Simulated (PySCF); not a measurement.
PySCF input:

```python
from pyscf import gto, scf, dft

mol = gto.M(
    atom='''
    Sn   -0.02039849   -0.03269684    1.26127392
    I     1.12139866   -1.94936602   -0.62789437
    I    -1.10215480    1.98021209   -0.56198669
    ''',
    basis='def2-tzvpd',
    ecp='def2-tzvp',
    charge=-1,
    spin=1,
    verbose=4,
)

mf = dft.UKS(mol, xc='tpssh').density_fit(auxbasis='def2-universal-jkfit')
mf.grids.level = 3
mf.conv_tol = 1e-9
mf.max_cycle = 100
mf.max_memory = 1500
mf.kernel()
if not mf.converged:
    mf = mf.newton()
    mf.kernel(mf.make_rdm1())
for _ in range(2):
    mo, _, stable, _ = mf.stability(return_status=True)
    if stable:
        break
    mf.kernel(mf.make_rdm1(mo, mf.mo_occ))
mf.analyze()
```

What final total energy does it print?

-809.64984 Eh (TPSSh/def2-TZVPD).
